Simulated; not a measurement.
Energy difference R1 → P1, each structure at its B3LYP-D3(BJ)/def2-TZVP stationary point, reached from a drawn start; harmonic modes at that level show minima.
R1, ClGeH7OSi (SMILES Cl.[SiH3][O][GeH3]) (charge 0, multiplicity 1, Z-matrix in Å and degrees):
```
O
Si 1 1.6523
H 2 1.4763 1 107.30
H 2 1.4824 3 110.27 1 -120.03
H 2 1.4824 3 110.28 4 -119.94
Ge 1 1.8060 2 132.06 3 179.85
H 6 1.5290 1 104.54 2 -179.83
H 6 1.5360 7 112.89 1 116.18
H 6 1.5360 7 112.89 8 127.64
H 1 1.8145 2 116.36 3 -0.11
Cl 10 1.3048 7 111.80 6 -179.91
```
P1, ClGeH7OSi (SMILES O[SiH3].[Cl][GeH3]) (charge 0, multiplicity 1):
```xyz
11

Cl    -0.63225    -2.34566     0.41635
Ge    -2.08899    -0.79724    -0.13283
H     -3.31381    -1.56177    -0.64772
H     -1.43155     0.04784    -1.22443
H     -2.38635    -0.00873     1.14253
Si     1.84887     1.02495    -0.15701
O      0.85221     0.48167     1.04190
H      1.86760     2.49672    -0.03598
H      1.34053     0.64439    -1.49919
H      3.22511     0.48936    -0.01744
H      0.71863    -0.47154     1.11383
```

P less R. No zero-point or thermal terms; no spin–orbit coupling. One arrangement of each flexible species, with no search for the lowest. No counterpoise correction.

Correlated levels freeze the cores. In cc and def2 sets filled d and f shells under p-block atoms count as core. CBS: X⁻³ extrapolation of the correlation energy, Hartree–Fock from the larger set.

Run with an electronic-structure code. Each number belongs to the level named beside it.

Question: Estimate the reaction energy that CCSD/def2-TZVPPD returns for this input.

Answer: -6.0 kcal/mol

Question: Give the reaction energy at the level MP2/CBS(def2-TZVPPD, def2-QZVPPD) + ΔCCSD(T)/def2-TZVPPD.

Answer: -6.6 kcal/mol

Question: What is the computed reaction energy (r2SCAN/def2-TZVPPD)?

Answer: -7.6 kcal/mol
